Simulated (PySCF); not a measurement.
Ga2H4, SMILES [GaH2][GaH2]. Heavy atoms are numbered as in [GaH2:1][GaH2:2]. Hydrogens are named by the atom that carries them.

Geometry: PBE0-D3(BJ)/def2-TZVP.

Calculation: PySCF with PBE/def2-TZVPD.

Mulliken values depend strongly on the basis, most of all with diffuse functions as here. ESP charges are fitted to the potential on shells at 1.4 to 2.0 van der Waals radii. Atomic charges (e), one atom of each kind:

```csv
atom,IAO,meta-Löwdin,ESP fit,Mulliken
Ga1 (GaH2),?,0.10,0.32,0.23
H on Ga1,?,-0.05,-0.16,-0.12
```

Fill in the missing entries. (An estimate is asked for; the answer gives what the named calculation found.)


- Ga1 (GaH2), IAO: 0.22
- H on Ga1, IAO: -0.11
